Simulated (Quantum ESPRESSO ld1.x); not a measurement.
Values are calculated unless marked as measured or tabulated.
Th V, configuration [Rn] (the NIST ground configuration). Level of theory: Dirac Kohn-Sham, revPBE, spin-unpolarised, spherical densities, point nucleus (ld1.x of Quantum ESPRESSO 7.5).

Normalised radial functions P(r) = r R(r) (large component), r in bohr:

```
   r/bohr * 5p3/2, o 6s1/2 (the largest magnitude, 1.34, reaches the edge; | marks zero, & curves that meet)
 0.001808                             * o
 0.002087                             * o
  0.00243                             * o
 0.002807                             * o
 0.003241                             * o
 0.003773                             |*o
 0.004358                             |* o
 0.005033                             |* o
 0.005859                             |* o
 0.006766                             | &
 0.007877                             | &
 0.009097                             | &
  0.01051                             | o*
  0.01223                             |o  *
  0.01413                             |o  *
  0.01631                             o    *
  0.01899                            o|     *
  0.02193                           o |      *
  0.02533                          o  |      *
  0.02949                          o  |       *
  0.03405                         o   |       *
  0.03964                         o   |      *
  0.04578                          o  |     *
  0.05288                           o |   *
  0.06156                            o|*
  0.07109                           * |o
   0.0821                       *     |  o
  0.09558                    *        |    o
   0.1104                  *          |    o
   0.1285                   *         |    o
   0.1484                      *      |  o
   0.1714                           * o
   0.1995                         o   |   *
   0.2304                      o      |         *
   0.2661                     o       |              *
   0.3098                       o     |              *
   0.3578                            o|          *
   0.4132                             |  *o
    0.481                     *       |        o
   0.5555            *                |          o
   0.6467    *                        |         o
   0.7469  *                          |   o
   0.8626    *                     o  |
    1.004         *        o          |
     1.16            o  *             |
    1.339         o          *        |
    1.559          o             *    |
    1.801             o             * |
     2.08                 o          *|
    2.421                      o      *
    2.796                         o   *
    3.255                           o *
    3.759                            o*
    4.341                             &
    5.054                             &
    5.837                             &
```

5p3/2: eigenvalue -211.28 eV, 3 radial nodes at r = 0.0642, 0.182, 0.431 bohr, <r> = 0.807 bohr, 90 % of the charge inside 1.15 bohr. 6s1/2: eigenvalue -78.029 eV, 5 radial nodes at r = 0.0160, 0.0655, 0.168, 0.372, 0.815 bohr, <r> = 1.52 bohr, 90 % of the charge inside 2.14 bohr.

The calculation behind this took 0.91 s on one thread (processor not recorded).
